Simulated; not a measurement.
Species: C4H10N, net charge -1, singlet state. It need not be the lowest isomer of its formula. Whether it binds its extra electron was not tested at this geometry. 
Geometry from a B3LYP-D3(BJ)/def2-TZVP optimisation:
SMILES: [NH-]CC(C)C
```xyz
15

C     -0.4499     1.3943    -0.4933
C     -0.3883    -0.1230    -0.3433
C     -1.7143    -0.6947     0.1552
C      0.8066    -0.5221     0.5524
N      2.0240    -0.0849    -0.0251
H      0.5600     1.7383    -0.7266
H     -0.7592     1.8571     0.4529
H     -1.1565     1.7119    -1.2704
H     -0.1687    -0.5494    -1.3308
H     -1.6569    -1.7834     0.2539
H     -2.5447    -0.4570    -0.5201
H     -1.9637    -0.2862     1.1412
H      0.6819    -1.6421     0.7061
H      0.5513    -0.1086     1.5752
H      2.7642    -0.2133     0.6688
```
Charge -1, spin multiplicity 1.

Total electronic energies in hartree. Correlated levels leave the core frozen unless marked. No spin-orbit coupling. Non-relativistic unless marked X2C. CBS(X,Y): correlation extrapolated as X^-3; Hartree-Fock from the larger set. [CCSD(T)-MP2]/basis is that difference in the basis named.

| level | program | energy (Eh) |
|---|---|---|
| r2SCAN-D4/def2-TZVPD | unnamed code + dftd4 | -213.10085 |
| PBE0/def2-QZVPP | unnamed code | -212.98162 |
| r2SCANh/def2-TZVPD | unnamed code | -213.08830 |
| wB97M-V/def2-TZVPD | unnamed code | [?] |
| B2GP-PLYP/def2-TZVPD | unnamed code | -212.98153 |
| B2PLYP-D4/def2-TZVPD | unnamed code + dftd4 | -213.03342 |
| PBE-QIDH/def2-TZVPD | unnamed code | -212.93196 |
| MP2/STO-3G | unnamed code | -209.17089 |
| MP2/aug-cc-pVTZ | unnamed code | -212.70493 |
| SCS-MP2/STO-3G | unnamed code | -209.19548 |
| SCS-MP2/6-31G* | unnamed code | -212.32725 |
| CCSD/cc-pwCVTZ | unnamed code | -212.72763 |
| CCSD(T)/aug-cc-pVDZ | unnamed code | -212.59132 |
| X2C-CCSD(T)/cc-pVTZ-DK | unnamed code | -212.84601 |
| RI-MP2/CBS(aug-cc-pVTZ,aug-cc-pVQZ)+[CCSD(T)-MP2]/aug-cc-pVTZ | unnamed code | -212.8901 |

Q: Fill in the missing entries.

A: 
- wB97M-V/def2-TZVPD, energy (Eh): -213.11220
